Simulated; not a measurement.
Species: Fm. Configuration: [Hg] 5f12.5 6p5.5 7s2 (fractional occupations, a model configuration).

All-electron calculation, Dirac Kohn-Sham, Wu-Cohen GGA, spin-unpolarised, spherical densities, point nucleus; open shells fill j = l - 1/2 first. Program: a radial shooting solver on a logarithmic mesh with Libxc functionals.

Energy parts (hartree):
part                       energy
total                 -34920.8905
kinetic                45292.3793
electron-nucleus      -92521.6447
Hartree                12868.0335
exchange-correlation    -559.6586

Orbitals (lengths in bohr, moments of r in powers of bohr; r(max) is where P^2 peaks; r(90%) holds 90 % of the orbital's charge):
orbital	occ.	eigenvalue (hartree)	r(90%)	r(max)	<r^2>
1s1/2	2	-5238.815	0.0224	0.006887	0.0002040
2s1/2	2	-1010.673	0.0787	0.04243	0.002964
2p1/2	2	-976.5503	0.0677	0.02950	0.002003
2p3/2	4	-761.3182	0.0828	0.03955	0.003160
3s1/2	2	-261.5714	0.191	0.1205	0.01928
3p1/2	2	-246.1666	0.184	0.1110	0.01718
3p3/2	4	-195.4872	0.212	0.1307	0.02321
3d3/2	4	-172.1366	0.188	0.09983	0.01722
3d5/2	6	-162.4198	0.196	0.1049	0.01880
4s1/2	2	-69.65888	0.399	0.2672	0.08793
4p1/2	2	-62.57287	0.400	0.2626	0.08686
4p3/2	4	-48.81432	0.454	0.2999	0.1126
4d3/2	4	-37.87774	0.456	0.2864	0.1096
4d5/2	6	-35.44087	0.471	0.2967	0.1174
4f5/2	6	-21.02665	0.464	0.2476	0.1062
4f7/2	8	-20.34991	0.472	0.2520	0.1098
5s1/2	2	-15.93259	0.799	0.5435	0.3594
5p1/2	2	-13.02086	0.830	0.5549	0.3836
5p3/2	4	-9.45640	0.947	0.6293	0.4984
5d3/2	4	-5.26193	1.06	0.6661	0.6036
5d5/2	6	-4.73721	1.10	0.6894	0.6513
6s1/2	2	-2.17693	1.79	1.143	1.770
6p1/2	2	-1.32263	2.04	1.241	2.238
6p3/2	3.5	-0.79113	2.50	1.467	3.302
5f5/2	6	-0.18995	1.82	0.8202	1.582
7s1/2	2	-0.15113	5.65	3.195	16.56
5f7/2	6.5	-0.11962	1.93	0.8384	1.783
7p1/2	0	-0.04643	8.26	4.231	33.49
6d3/2	0	-0.02888	6.45	2.295	18.31
6d5/2	0	-0.01504	7.74	2.594	25.93

The highest occupied level is 5f7/2 at -3.255 eV. The density falls to 0.001 e/bohr^3 at r = 5.01 bohr. Summed over all electrons, <r^2> = 87.40 bohr^2, which gives a Langevin (diamagnetic) susceptibility term of -69.2 x 10^-6 cm^3/mol.

Time and hardware: the run behind this took 0.26 s (wall time) on one thread (processor not recorded).
